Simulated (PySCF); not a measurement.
Compound: C6H13BF2O.
Bonds: C1–C2, C2–C3, C2–O4, O4–C5, C5–C6, C5–C7, C5–B8, B8–F9, B8–F10. Hydrogens: H11, H12, H13 on C1; H14 on C2; H15, H16, H17 on C3; H18, H19, H20 on C6; H21, H22, H23 on C7.

The calculation used PBE0-D3(BJ)/def2-SVP geometry optimisation, gas phase (PySCF 2.14.0).

Q: List the bond lengths, angles and torsions at this level.

A: 
```tsv
bond	length (Å)
C1–C2, C2–C3	1.519
C2–O4	1.419
O4–C5	1.432
C5–C6, C5–C7	1.524
C5–B8	1.593
B8–F9, B8–F10	1.322
C1–H11 and 5 like bonds	1.100
C2–H14	1.106
C6–H18 and 5 like bonds	1.100
```

Bonds in one row agree within 0.01 Å and their mean is given. A selection of angles:
```tsv
angle	degrees
C1–C2–C3	112.4
C1–C2–O4	107.3
C3–C2–O4	110.0
C2–O4–C5	118.2
O4–C5–C6	110.5
O4–C5–C7	104.8
O4–C5–B8	109.0
C6–C5–C7	110.7
C6–C5–B8	111.8
C7–C5–B8	109.9
C5–B8–F9	122.2
F9–B8–F10	116.1
```

Torsions: C1–C2–O4–C5 137° (anticlinal); C2–O4–C5–C6 -71° (synclinal); O4–C5–B8–F9 84° (synclinal). The mirror-image conformer, all signs reversed, is as good.

B8 (three-coordinate boron) is planar (angles 122.2°, 121.8° and 116.1°, sum 360.0°, 0.00 Å off the plane of its three neighbours). Of the pairs four or more bonds apart, H14···H18 is among the closest relative to their van der Waals radii: 2.13 Å, 89 % of the sum of Bondi's values.

Point group: C1 (no symmetry element, even within 0.4 Å). PBE0-D3(BJ)/def2-SVP frequencies: not computed here. One conformer, not necessarily the lowest.

The PBE0-D3(BJ)/def2-SVP geometry optimisation behind this (23 atoms in its input) took 5.2 min (wall time) on one thread of Arm Neoverse V1, with a peak memory of 0.9 GiB. The host was shared with other jobs.
